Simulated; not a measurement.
Po4+, 80 electrons, occupied as [Hg] (the NIST ground configuration). All-electron calculation, scalar-relativistic Kohn-Sham, MS2 meta-GGA, spin-polarised, spherical densities, finite nucleus; meta-GGA in the generalised Kohn-Sham scheme; Fermi nuclear charge, rms radius 5.5628 fm. Program: a radial shooting solver on a logarithmic mesh with Libxc functionals.

Normalised radial functions P(r) = r R(r), r in bohr:

r,5p,5d,6s
0.00124,0.0047,0.0000,0.0496
0.001667,0.0076,0.0001,0.0600
0.002224,0.0121,0.0001,0.0710
0.00299,0.0195,0.0003,0.0826
0.003987,0.0307,0.0005,0.0927
0.005361,0.0487,0.0012,0.0995
0.00715,0.0749,0.0025,0.0990
0.009613,0.1139,0.0055,0.0866
0.01282,0.1654,0.0113,0.0579
0.01724,0.2304,0.0235,0.0085
0.02299,0.2945,0.0459,-0.0555
0.03091,0.3351,0.0871,-0.1212
0.04123,0.3076,0.1515,-0.1534
0.05543,0.1636,0.2426,-0.1141
0.07393,-0.0948,0.3349,0.0091
0.0994,-0.3796,0.3750,0.1650
0.1326,-0.4597,0.2779,0.2119
0.1782,-0.1489,-0.0080,0.0442
0.2377,0.4031,-0.3691,-0.2246
0.3196,0.6853,-0.5493,-0.2850
0.4263,0.2606,-0.3055,0.0265
0.5731,-0.6325,0.3052,0.4167
0.7644,-1.2058,0.8718,0.3752
1.028,-1.0939,1.0595,-0.1611
1.371,-0.6038,0.8389,-0.7146
1.843,-0.1997,0.4587,-0.8648
2.458,-0.0390,0.1727,-0.5941
3.305,-0.0035,0.0382,-0.2358
4.408,-0.0001,0.0046,-0.0516
5.926,0.0000,0.0002,-0.0048

5p: eigenvalue -147.65 eV, 3 radial nodes at r = 0.0672, 0.193, 0.467 bohr, <r> = 0.920 bohr, 90 % of the charge inside 1.32 bohr. 5d: eigenvalue -73.736 eV, 2 radial nodes at r = 0.177, 0.500 bohr, <r> = 1.15 bohr, 90 % of the charge inside 1.71 bohr. 6s: eigenvalue -53.578 eV, 5 radial nodes at r = 0.0180, 0.0727, 0.187, 0.419, 0.954 bohr, <r> = 1.89 bohr, 90 % of the charge inside 2.68 bohr.

The run behind this took 0.33 s of wall time on one thread of Arm Neoverse N1. The host was shared with other jobs, which can slow a run.
